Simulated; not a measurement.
Values are calculated unless marked as measured or tabulated.
All-electron atom: the astatine ion At42+ in [Kr] 4d7.

Level of theory: scalar-relativistic Kohn-Sham, LDA (Slater exchange, VWN5 correlation), spin-polarised, spherical densities, finite nucleus; open shells are filled with parallel spins first (spin-orbit coupling, left out, can overturn this in heavy ions); Fermi nuclear charge, rms radius 5.5391 fm (a radial shooting solver on a logarithmic mesh with Libxc functionals).

Energy parts (hartree):
| part | energy |
|---|---|
| total | -21732.7315 |
| kinetic | 24959.9566 |
| electron-nucleus | -51315.6225 |
| Hartree | 4943.9112 |
| exchange-correlation | -320.9767 |

Orbitals (lengths in bohr, moments of r in powers of bohr; <r^-3> diverges for s and p1/2; r(max) is where P^2 peaks):
orbital  occ.  eigenvalue (hartree)  <r^-3>      <r^2>    r(max)
1s up       1             -3589.755       -  0.0003257  0.009311
1s down     1             -3589.748       -  0.0003257  0.009311
2s up       1             -708.2363       -   0.004915   0.05437
2s down     1             -708.0981       -   0.004915   0.05437
2p up       3             -613.2789   34140   0.004238   0.04557
2p down     3             -613.1597   34150   0.004237   0.04556
3s up       1             -224.4351       -    0.03108    0.1529
3s down     1             -224.3422       -    0.03106    0.1529
3p up       3             -197.3845    8190    0.03228    0.1536
3p down     3             -197.2855    8193    0.03226    0.1536
3d up       5             -171.4120   971.3    0.02659    0.1250
3d down     5             -171.2861   971.2    0.02657    0.1250
4s up       1             -98.20324       -     0.1282    0.3296
4s down     1             -97.90473       -     0.1283    0.3295
4p up       3             -88.43706    2573     0.1403    0.3438
4p down     3             -88.14437    2569     0.1404    0.3437
4d up       5             -78.24809   296.2     0.1416    0.3391
4d down     2             -77.95399   295.9     0.1418    0.3391

The highest occupied level is 4d down at -2121.2 eV. The electron density at the nucleus is 3.79e+06 e/bohr^3 (large components only). For comparison, the ionisation energy in NIST's Atomic Spectra Database is 2139 eV (theoretical). In exact Kohn-Sham theory the highest level is minus the ionisation energy, but local and semilocal functionals leave it too shallow, through self-interaction and a potential that decays too fast; potentials with the right tail come closer. Summed over all electrons, <r^2> = 2.648 bohr^2, which gives a Langevin (diamagnetic) susceptibility term of -2.1 x 10^-6 cm^3/mol. Spin moment in Bohr magnetons: 3. The density falls to 0.001 e/bohr^3 at r = 0.97 bohr. The spin density at the nucleus is -50.62 e/bohr^3 (1s -9.43, 2s -39.58, 3s -13.62, 4s 12.01).

Time and hardware: the calculation behind this took 0.18 s (wall time) on one thread (processor not recorded).
